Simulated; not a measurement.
A set of 12 reactions (substitution), with CCSD(T)/CBS values in kJ/mol:

```json
{"reaction": "`[GeH3][CH]1CO1` + HBr → `BrC1CO1` + GeH₄", "ΔE": "28.2"}
{"reaction": "`CB(S)C[SiH3]` + `OC(Cl)I` → `COC(Cl)I` + `[SiH3]CBS`", "ΔE": "93.7"}
{"reaction": "`C#CC(C)(F)Cl` + `[CH3][AlH][OH]` → `C#C[O][AlH][CH3]` + `CC(F)Cl`", "ΔE": "45.9"}
{"reaction": "`FCNC[SiH3]` + `BO` → `BOC[SiH3]` + `NCF`", "ΔE": "24.6"}
{"reaction": "`CCC[CH](Cl)[InH2]` + HCl → `Cl[CH](Cl)[InH2]` + `CCC`", "ΔE": "41.7"}
{"reaction": "`O=[CH][GeH3]` + `C=CS` → `C=CSC=O` + GeH₄", "ΔE": "-45.7"}
{"reaction": "`CC[SiH](O)F` + `C=C(O)Cl` → `C=C(Cl)OCC` + `O[SiH2]F`", "ΔE": "69.0"}
{"reaction": "`CCCCNC` + `CCO` → `CCCOCC` + `CNC`", "ΔE": "37.8"}
{"reaction": "`CC(C)Cc1ccccc1` + `CC(C)(C)O` → `CC(C)OC(C)(C)C` + `Cc1ccccc1`", "ΔE": "38.2"}
{"reaction": "`C=C(F)SC` + `C=N` → `C=NC(=C)F` + CH₃SH", "ΔE": "-16.2"}
{"reaction": "`C[Se][InH][Cl]` + `[BH2][GeH2][OH]` → `[BH2][GeH2][O]C` + `[Cl][InH][SeH]`", "ΔE": "49.1"}
{"reaction": "`C=CCI` + `[SiH3]S` → `C=CCS[SiH3]` + HI", "ΔE": "10.0"}
```

Gas-phase electronic energies from the program, PBE0-D4/def2-TZVP geometries. CCSD(T)/CBS adds triple-zeta CCSD(T) − MP2 to the extrapolated MP2 energy (def2 sets, frozen cores). This one scheme is used for every species. DFT in def2-TZVPP. B3LYP here is the variant with VWN-RPA as its local correlation; programs differ in this. Elements past krypton have def2 core potentials. For Br, Ge, I, In, Se outer-core shells are correlated without core-valence functions, which leaves a few kJ/mol of doubt a bond. Scalar relativity is left out up to krypton. One conformer a species, not always the lowest.

Question: Give the mean, mean absolute and largest difference (level minus CCSD(T)/CBS, kJ/mol) for: PBE-D4, r2SCAN-D4, PBE0-D4, B3LYP-D4, ωB97X-V, B2PLYP, r2SCAN, PBE0, B3LYP, HF/def2-TZVPP, SCS-MP2/def2-TZVPP, CCSD/def2-TZVPP, HF/def2-QZVPP, SCS-MP2/def2-QZVPP. (An estimate is asked.)

Answer: The calculation gave: 
```tsv
level	mean	mean absolute	largest
PBE-D4	-6.3	7.2	-15.9
r2SCAN-D4	-6.1	7.3	-16.5
PBE0-D4	-4.6	6.1	-17.4
B3LYP-D4	-7.2	7.2	-15.9
ωB97X-V	-5.7	5.7	-13.5
B2PLYP	-5.8	6.1	-16.0
r2SCAN	-6.5	7.6	-15.9
PBE0	-5.8	7.0	-19.2
B3LYP	-9.3	10.1	-25.9
HF/def2-TZVPP	-10.1	12.2	-25.9
SCS-MP2/def2-TZVPP	-1.2	1.9	-5.0
CCSD/def2-TZVPP	-1.7	2.7	6.0
HF/def2-QZVPP	-10.3	12.4	-26.5
SCS-MP2/def2-QZVPP	-0.3	2.0	-4.4
```

The largest T1 diagnostic in the set is 0.016, for `C=CSC=O` (customary mark 0.02).

CCSD(T)/CBS is a level of theory with its own doubt, and the functionals carry their triple-zeta basis error, so these figures describe this set and don't rank the functionals.

Wall-clock times of runs on species here (2 to 24 atoms): PBE-D4/def2-TZVPP single point (47 runs), 0.25 to 12 s each on 2 to 4 threads, plus one NVIDIA H100 GPU for 7 of the runs; r2SCAN-D4/def2-TZVPP single point (47 runs), 0.6 to 11 s each on 2 to 4 threads, plus one NVIDIA H100 GPU for 7 of the runs; PBE0-D4/def2-TZVP relaxation (47 runs), 0.65 to 75 s each on 2 to 4 threads, plus one NVIDIA H100 GPU for 8 of the runs; PBE0-D4/def2-TZVP vibrational analysis (36 runs), 1.5 s to 6.8 min each on 2 to 4 threads, plus one NVIDIA H100 GPU for 2 of the runs. They ran on various AMD EPYC, Arm Neoverse and Intel Xeon processors (where recorded). Some hosts and some GPUs were shared, so the times are rough. The program was a development build.
